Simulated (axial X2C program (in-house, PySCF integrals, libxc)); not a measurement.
**NhBr: a run with one poor setting**

Calculated with an axial X2C code built on PySCF integrals. Two-component (2c) means X2C with spin–orbit coupling and atomic mean-field two-electron Coulomb and Gaunt terms. Basis: Nh dyall-v2z [12s14p11d7f], Br dyall-v2z [7s8p5d] (cores contracted in-house); Gaussian nuclei, density fitting, unrestricted open shells. Masses: Nh 286 u (mass number), Br 78.918 u.

One setting of this run was spoiled on purpose, so its numbers are not properties of NhBr. Level: MP2, 2c; state Ω = 0 (closed shell).

| R (Å) | E − E(lowest point) (eV) |
| --- | --- |
| 2.356 | 0.6602 |
| 2.464 | 0.2618 |
| 2.546 | 0.0980 |
| 2.627 | 0.0178 |
| 2.708 | 0.0000 |
| 2.803 | 0.0366 |
| 2.898 | 0.1182 |
| 3.019 | 0.2713 |
| 3.168 | 0.5090 |
| 3.385 | 0.8940 |

Fit: Re 2.695 Å, ωe 178.6 cm⁻¹, residual 2.2 microhartree, De 1.52 eV.

20 electrons were correlated into 20 virtual spinors.

Question: Which setting was spoiled?
A. density fitting set too sparse
B. virtual space cut too low
C. an excited determinant was followed
D. integration grid too coarse
E. too few iterations allowed

Answer: B. Virtual space cut too low: only virtuals below 0.5 hartree against the usual 25.

Cost: of two timed runs behind this (inputs of 2 atoms), the shorter needed 11 s of wall time and the longer 72 s, on one thread of Arm Neoverse N1. The hosts were shared, so the times are rough.
